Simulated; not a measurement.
Values are calculated unless marked as measured or tabulated.
Species: Np IV. Configuration: [Rn] 5f4 (the NIST ground configuration).

Code: a radial shooting solver on a logarithmic mesh with Libxc functionals. Model: scalar-relativistic Kohn-Sham, r2SCAN, spin-polarised, spherical densities, finite nucleus; open shells are filled with parallel spins first (spin-orbit coupling, left out, can overturn this in heavy ions); meta-GGA in the generalised Kohn-Sham scheme; Fermi nuclear charge, rms radius 5.7436 fm.

Energy parts (hartree):
| part | energy |
|---|---|
| total | -28750.4400 |
| kinetic | 33921.5825 |
| electron-nucleus | -72796.4560 |
| Hartree | 10605.3005 |
| exchange-correlation | -480.8670 |

Orbitals (lengths in bohr, moments of r in powers of bohr; r(90%) holds 90 % of the orbital's charge):
orbital	occ.	eigenvalue (hartree)	<1/r>	r(90%)
1s down	1	-4379.825	125.0	0.0249
1s up	1	-4379.825	125.0	0.0249
2s down	1	-824.4293	29.49	0.0882
2s up	1	-824.4289	29.49	0.0882
2p down	3	-682.8259	24.49	0.0862
2p up	3	-682.8257	24.49	0.0862
3s up	1	-210.1281	10.87	0.214
3s down	1	-210.1076	10.87	0.214
3p up	3	-170.7810	9.467	0.224
3p down	3	-170.7597	9.467	0.224
3d up	5	-137.0294	8.762	0.211
3d down	5	-137.0134	8.763	0.211
4s up	1	-54.87280	4.742	0.449
4s down	1	-54.86286	4.741	0.450
4p up	3	-41.97676	4.168	0.489
4p down	3	-41.97017	4.167	0.489
4d up	5	-29.09778	3.763	0.520
4d down	5	-29.08978	3.762	0.520
4f up	7	-15.54517	3.417	0.537
4f down	7	-15.52805	3.417	0.537
5s up	1	-12.99456	2.132	0.925
5s down	1	-12.93412	2.140	0.922
5p up	3	-9.01072	1.840	1.05
5p down	3	-8.92423	1.849	1.04
5d up	5	-4.80435	1.532	1.26
5d down	5	-4.69296	1.540	1.25
6s up	1	-2.75697	0.9210	2.03
6s down	1	-2.65665	0.9077	2.06
6p up	3	-1.76734	0.7446	2.48
6p down	3	-1.69520	0.7306	2.52
5f up	4	-1.02537	0.9910	2.12
5f down	0	-0.90872	0.9789	2.18
6d up	0	-0.82547	0.5171	3.60
7s up	0	-0.78829	0.3959	4.55
6d down	0	-0.76785	0.5128	3.65
7s down	0	-0.73162	0.3952	4.70
7p up	0	-0.56433	0.3113	5.68

The highest occupied level is 5f up at -27.902 eV. The electron density at the nucleus is 7.463e+06 e/bohr^3 (large components only). The density falls to 0.001 e/bohr^3 at r = 3.54 bohr.

Run time: the calculation behind this took 0.34 s (wall time) on one thread (processor not recorded).
